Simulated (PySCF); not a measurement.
Results of a calculation; reference values are marked as such.
# Si2GeH7O3

Si2GeH7O3 is a small molecule (built as: Si site whose three back bonds go to OSiH3, OGeH3, OH), neutral, doublet. The structure, one conformer, was relaxed in the gas phase by PBE0-D3(BJ)/def2-SVP. No frequency run checks that it is a minimum.

SMILES: O[Si](O[SiH3])[O][GeH3]

Coordinates in Å:
```
Si1     0.011   -0.059   -1.302
O2     -1.574    0.040   -0.824
Si3    -2.535   -0.577    0.391
O4      0.913   -0.666   -0.065
Ge5     2.423   -0.080    0.704
O6      0.632    1.458   -1.597
H7     -2.440   -2.067    0.433
H8     -3.941   -0.180    0.101
H9     -2.129   -0.023    1.716
H10     2.137    1.259    1.401
H11     3.504    0.069   -0.378
H12     2.795   -1.173    1.716
H13     0.214    1.980   -2.289
```

EPR values by unrestricted B3LYP, IGLO-III on O Si, def2-TZVP-core on Ge, pcH-1 on H (-core: s and p functions uncontracted, three tight s functions added).

**Question.** Predict g and the largest hyperfine couplings. Where does the spin sit?

**Answer.** g = 2.0008, 2.0016, 2.0028. The spin sits on Si1 (84 %, bonded to 3 O) by Mulliken populations.
| atom | isotope | isotropic (MHz) | dipolar, principal values (MHz) |
| --- | --- | --- | --- |
| Si1 | 29Si | -1103.6 | -108.0, 53.6, 54.4 |
| O2 | 17O | -94.7 | -21.6, 10.4, 11.2 |
| O4 | 17O | -78.0 | -20.0, 9.6, 10.4 |
| O6 | 17O | -43.8 | -33.0, 16.0, 17.0 |
| H13 | 1H | -7.8 | -10.5, -3.9, 14.3 |
| Si3 | 29Si | -5.6 | -4.2, 1.9, 2.3 |

**Question.** How do the isotropic couplings move with BHandHLYP?

**Answer.** Si1 -1103.6 to -1133.2 MHz, O2 -94.7 to -93.5 MHz, O4 -78.0 to -76.5 MHz, O6 -43.8 to -47.3 MHz.

Hyperfine couplings lack scalar relativity, which matters from Cu on.

The 2 runs behind this took 8.8 min in all, one thread each of Arm Neoverse V2 on a shared host, launched as `OMP_NUM_THREADS=1 python cluster_run.py task.json out`.
